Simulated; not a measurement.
Reaction (substitution at a C–Si bond): `O[SiH2][SiH2]CF` + `[SiH3][SeH]` → `FC[Se][SiH3]` + `O[SiH2][SiH3]`

Computed with an electronic-structure code on PBE0-D4/def2-TZVP structures; ΔE is electronic, products minus reactants. CCSD(T)/CBS is the MP2 limit (def2-TZVPP, def2-QZVPP) plus CCSD(T) − MP2 in def2-TZVPP, frozen cores. Functionals use def2-TZVPP. B3LYP here is the variant with VWN-RPA as its local correlation; programs differ in this. For Se outer-core shells are correlated without core-valence functions, which leaves a few kJ/mol of doubt a bond. Scalar relativity is left out up to krypton. One conformer a species, not always the lowest.

```json
{"level": "PBE0-D4", "ΔE (kJ/mol)": "18.7"}
{"level": "B3LYP-D4", "ΔE (kJ/mol)": "18.4"}
{"level": "PBE", "ΔE (kJ/mol)": "16.1"}
{"level": "SCS-MP2/def2-QZVPP", "ΔE (kJ/mol)": "17.3"}
```

Problem. What does CCSD(T)/CBS give? (Estimate.)

Solution. Computed: +19.3 kJ/mol. The listed levels differ from it by -0.6, -0.9, -3.2, -2.0 kJ/mol.

Largest T1 diagnostic among the species: 0.012.

From PBE to PBE0 (25 % exact exchange), in def2-TZVPP and without D4, ΔE moves by +3.1 kJ/mol. In def2-TZVPP, CCSD(T) changes the Hartree–Fock value by −6.4 kJ/mol (the triples alone add −2.1 kJ/mol) and MP2 changes it by −8.6 kJ/mol.

CCSD(T)/CBS has its own doubt, a few kJ/mol and more with outer-core shells, so smaller differences from it don't rank the levels.

Wall times of runs on species here (6 to 12 atoms): PBE0-D4/def2-TZVPP single point (4 runs), 1.4 to 3.8 s each on 2 to 4 threads; PBE0-D4/def2-TZVP vibrational analysis (2 runs), 33 to 80 s each on 2 threads. They ran on various AMD EPYC and Arm Neoverse processors (where recorded). Some hosts were shared, and the program was a development build.
